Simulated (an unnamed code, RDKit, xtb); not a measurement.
Molecule: GeF₄ (charge 0, singlet). SMILES: [F][Ge]([F])([F])[F]

Atoms: F1, Ge2, F3, F4, F5. Bonds: F1-Ge2, Ge2-F3, Ge2-F4, Ge2-F5.

Optimised bond lengths (Å) and angles (degrees) at several levels: GFN-FF with xtb; UFF with RDKit; GFN1-xTB with xtb; SVWN5/def2-TZVP with the unnamed code; PBE/def2-TZVP with the unnamed code; r2SCAN/def2-TZVP with the unnamed code; B3LYP-D3(BJ)/def2-TZVP with the unnamed code.

```json
[
 {"coordinate": "F1-Ge2", "GFN-FF": "1.713", "UFF": "1.756", "GFN1-xTB": "1.666", "SVWN5/def2-TZVP": "1.690", "PBE/def2-TZVP": "[?]", "r2SCAN/def2-TZVP": "1.694", "B3LYP-D3(BJ)/def2-TZVP": "1.702"},
 {"coordinate": "Ge2-F3", "GFN-FF": "1.713", "UFF": "1.756", "GFN1-xTB": "1.666", "SVWN5/def2-TZVP": "1.690", "PBE/def2-TZVP": "[?]", "r2SCAN/def2-TZVP": "1.694", "B3LYP-D3(BJ)/def2-TZVP": "1.702"},
 {"coordinate": "F1-Ge2-F3", "GFN-FF": "109.5", "UFF": "109.5", "GFN1-xTB": "109.5", "SVWN5/def2-TZVP": "109.5", "PBE/def2-TZVP": "109.5", "r2SCAN/def2-TZVP": "109.5", "B3LYP-D3(BJ)/def2-TZVP": "109.5"}
]
```

**Question.** Some entries are withheld; supply them.

**Answer.** 
- F1-Ge2, PBE/def2-TZVP: 1.717
- Ge2-F3, PBE/def2-TZVP: 1.717
